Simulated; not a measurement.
Li+, configuration 1s1 2p1 (not the ground configuration).

Method: scalar-relativistic Kohn-Sham, exchange-only r2SCAN, spin-unpolarised, spherical densities, finite nucleus; meta-GGA in the generalised Kohn-Sham scheme; Fermi nuclear charge, rms radius 2.444 fm; computed with a radial shooting solver on a logarithmic mesh with Libxc functionals.

Energy parts (hartree):
part                 energy
total              -4.75885
kinetic             4.75990
electron-nucleus  -10.25190
Hartree             1.57491
exchange           -0.84177

Orbitals (lengths in bohr, moments of r in powers of bohr; r(max) is where P^2 peaks; r(90%) holds 90 % of the orbital's charge):
orbital  occ.  eigenvalue (hartree)  r(max)  r(90%)     <r>
1s          1              -3.16554  0.3389   0.928  0.5196
2s          0              -0.40781   2.190    4.08   2.646
2p          1              -0.31553   2.002    4.20   2.574

The highest occupied level is 2p at -8.586 eV. The configuration is held as typed, so some empty levels lie below it. Summed over all electrons, <r^2> = 8.461 bohr^2, which gives a Langevin (diamagnetic) susceptibility term of -6.7 x 10^-6 cm^3/mol. The density falls to 0.001 e/bohr^3 at r = 3.65 bohr. The electron density at the nucleus is 8.204 e/bohr^3 (large components only).

Time and hardware: the run behind this needed 0.05 s on one thread of Arm Neoverse N1. The host was shared with other jobs.
